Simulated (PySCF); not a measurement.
CH3Cl, charge +1, doublet, geometry from GFN2-xTB (a state made from the parent by changing its charge; the spin is typed, not shown lowest); PySCF with MP2/STO-3G.

This input is right and runs as meant.

The PySCF input:
```python
from pyscf import gto, scf, mp

mol = gto.M(
    atom='''
C    -1.082671   -0.021148   -0.031958
Cl    0.640655    0.012514    0.018911
H    -1.428599   -0.674423   -0.850335
H    -1.486111   -0.405169    0.919851
H    -1.480403    0.993740   -0.199249
''',
    basis='sto-3g',
    charge=1,
    spin=1,
    verbose=4,
)

mf = scf.UHF(mol)
mf.kernel()

pt = mp.MP2(mf)
pt.kernel()
print('E(MP2) = %.10f' % pt.e_tot)
mf.analyze()
```

It converges to -493.42102 Eh.

Edit:
```diff
     charge=1,
-    spin=1,
+    spin=2,
 )
```

**Question.** What does the program do after this edit?

**Answer.** spin was given the multiplicity 2S+1, but PySCF reads 2S. The program stops before any SCF cycle: `RuntimeError: Electron number 25 and spin 2 are not consistent`.

Edit:
```diff
     charge=1,
-    spin=1,
 )
```

**Question.** What does the program do after this edit?

**Answer.** spin was left out for an open shell. The program stops before any SCF cycle: `RuntimeError: Electron number 25 and spin 0 are not consistent`.

Edit:
```diff
     atom='''
-C    -1.082671   -0.021148   -0.031958
-Cl    0.640655    0.012514    0.018911
-H    -1.428599   -0.674423   -0.850335
-H    -1.486111   -0.405169    0.919851
-H    -1.480403    0.993740   -0.199249
+C    -1.08267077   -0.02114820   -0.03195800
+Cl    0.64065512    0.01251415    0.01891069
+H    -1.42859924   -0.67442261   -0.85033520
+H    -1.48611056   -0.40516877    0.91985068
+H    -1.48040265    0.99374007   -0.19924927
+H    -1.48040265    0.99374007   -0.19924927
 ''',
```

**Question.** What happens when this is run?

**Answer.** The line of atom 5 was pasted twice. The program stops before any SCF cycle: `RuntimeError: Electron number 26 and spin 1 are not consistent`.

Edit:
```diff
-pt = mp.MP2(mf)
+pt = mp.MP2(mf, frozen=12)
 pt.kernel()
```

**Question.** What does the program do after this edit?

**Answer.** frozen was given the number of core electrons, but PySCF reads it as a number of orbitals: freezing 12 orbitals leaves a single active electron, with nothing to correlate. The run ends without an error, but with the wrong result: -493.35987 Eh against -493.42102 Eh for the correct input (38.37 kcal/mol). Signs: MP2 correlation energy 0.0000 Eh in place of -0.0611 Eh.
